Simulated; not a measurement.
Species: C₄H₈O (charge 0, singlet). SMILES: CC(C)C=O
Structure (B3LYP-D3(BJ)/def2-TZVP minimum search):
```xyz
13

C     -0.9868    -1.0345    -0.5714
C      0.2349    -0.1271    -0.5322
C      1.5114    -0.8618    -0.0973
C      0.0326     1.0792     0.3547
O     -0.9610     1.3209     0.9886
H     -1.1896    -1.4491     0.4171
H     -1.8755    -0.4871    -0.8844
H     -0.8250    -1.8619    -1.2638
H      0.4211     0.2867    -1.5337
H      1.7453    -1.6630    -0.7989
H      2.3703    -0.1888    -0.0571
H      1.3812    -1.3061     0.8917
H      0.9065     1.7668     0.3973
```
Charge 0, spin multiplicity 1.

Quantity: vertical triplet-singlet gap (E(triplet) - E(singlet); each state is the SCF solution reached for its spin), in kJ/mol. Correlated levels leave the core frozen unless marked. Open shells are spin-unrestricted. Spin-orbit coupling is left out. Non-relativistic. 

```tsv
level	program	vertical triplet-singlet gap (kJ/mol)
HF/aug-cc-pVTZ	unnamed code	289.1
PBE/def2-TZVPD	unnamed code	348.9
PBE0/def2-TZVPD	unnamed code	347.2
BHLYP/def2-TZVPD	unnamed code	345.1
CAM-B3LYP/def2-TZVPD	unnamed code	356.4
wB97X-V/def2-TZVPD	unnamed code	367.6
B2PLYP/def2-TZVPD	unnamed code	375.9
CCSD/aug-cc-pVDZ	unnamed code	378.4
CCSD(T)/aug-cc-pVDZ	unnamed code	385.3
```
